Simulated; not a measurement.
Values are calculated unless marked as measured or tabulated.
Valence configurations of Po3+. Code: a radial shooting solver on a logarithmic mesh with Libxc functionals. Model: scalar-relativistic Kohn-Sham, PBE, spin-polarised, spherical densities, finite nucleus; open shells are filled with parallel spins first (spin-orbit coupling, left out, can overturn this in heavy ions); Fermi nuclear charge, rms radius 5.5628 fm. Order these by energy: [Xe] 4f12 5d10 6s2 6p3; [Xe] 4f14 5d10 6s1 6p2; [Xe] 4f14 5d9 6s2 6p2; [Xe] 4f14 5d10 6p3; [Xe] 4f12 5d9 6s2 6p4; [Xe] 4f13 5d10 6s2 6p2; [Xe] 4f12.5 5d10 6s2 6p2.5; [Xe] 4f14 5d10 6s1.5 6p1.5; [Xe] 4f13 5d10 6s1.5 6p2.5; [Hg] 6p1.

Answer. From the lowest, in eV above it: [Hg] 6p1 0.000; [Xe] 4f14 5d10 6s1.5 6p1.5 6.184; [Xe] 4f14 5d10 6s1 6p2 12.009; [Xe] 4f14 5d10 6p3 25.891; [Xe] 4f14 5d9 6s2 6p2 32.696; [Xe] 4f13 5d10 6s2 6p2 181.13; [Xe] 4f13 5d10 6s1.5 6p2.5 187.39; [Xe] 4f12.5 5d10 6s2 6p2.5 278.69; [Xe] 4f12 5d10 6s2 6p3 381.02; [Xe] 4f12 5d9 6s2 6p4 426.18. NIST lists [Hg] 6p1 as the ground configuration; this level of theory agrees among the configurations tried. The energies are those of spherical high-spin densities, not of single terms.

Run times: 10 timed runs behind this took 0.29 to 0.31 s of wall time each (median 0.31 s), on one thread (processor not recorded).
